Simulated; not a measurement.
Reactions of BrH₃O₂Si, SMILES `O[SiH](O)Br`.

Computed with an electronic-structure code on PBE0-D4/def2-TZVP structures; ΔE is electronic, products minus reactants. CCSD(T)/CBS is the MP2 limit (def2-TZVPP, def2-QZVPP) plus CCSD(T) − MP2 in def2-TZVPP, frozen cores. This one scheme is used for every species, atoms too. Functionals use def2-TZVPP. No spin–orbit coupling; open shells (•) take unrestricted orbitals. Spin–orbit coupling would lower the free atoms: clearly for Br. Bonds to Br are less sure, by a few kJ/mol each and by 10 to 20 or more in all where they break to atoms, as the def2 sets lack core-valence functions. Scalar relativity is left out up to krypton. One conformer a species, not always the lowest.

| reaction | ωB97M-V (kJ/mol) | PBE-D4 (kJ/mol) | CCSD/CBS(def2) (kJ/mol) | CCSD(T)/CBS(def2) (kJ/mol) |
| --- | --- | --- | --- | --- |
| `O[SiH](O)Br` → Br• + `O[SiH]O`• | 443 | 431 | 444 | 453 |
| `O[SiH](O)Br` + `[SiH3]S` → `O[SiH](O)S[SiH3]` + HBr | 34 | 29 | 36 | 33 |
| `O[SiH](O)Br` + `C[SiH](O)F` → `O[SiH](O)C[SiH](O)F` + HBr | 68 | 67 | 75 | 72 |
| `O[SiH](O)Br` + `[OH][AlH2]` → `O[SiH](Br)[O][AlH2]` + H₂O | -23 | -19 | -29 | -28 |
| `O[SiH](O)Br` → HBr + `O[Si]O` | 229 | 227 | 241 | 240 |
| `O[SiH](O)Br` + NH₃ → `N[SiH](O)Br` + H₂O | 45 | 43 | 43 | 43 |
| `O[SiH](O)Br` + `O[SiH2]S` → `O[SiH2]S[SiH](O)O` + HBr | 29 | 23 | 33 | 29 |
| `O[SiH](O)Br` → H₂O + `O[Si]Br` | 236 | 223 | 246 | 244 |
| `O[SiH](O)Br` + `C=N` → `C=N[SiH](O)Br` + H₂O | 64 | 58 | 62 | 61 |
| `O[SiH](O)Br` + `CN[SiH2]F` → `CN([SiH2]F)[SiH](O)O` + HBr | 33 | 39 | 36 | 34 |

Largest T1 diagnostic: 0.015, for `O[Si]O`.

Wall-clock times of runs on species here (2 to 15 atoms): PBE-D4/def2-TZVPP single point (20 runs), 0.25 to 9.5 s each on 2 to 4 threads, plus one NVIDIA H100 GPU for 3 of the runs; PBE0-D4/def2-TZVP vibrational analysis (15 runs), 0.8 s to 3.2 min each on 2 to 4 threads. They ran on various AMD EPYC, Arm Neoverse and Intel Xeon processors (where recorded). Some hosts and some GPUs were shared, and the program was a development build.
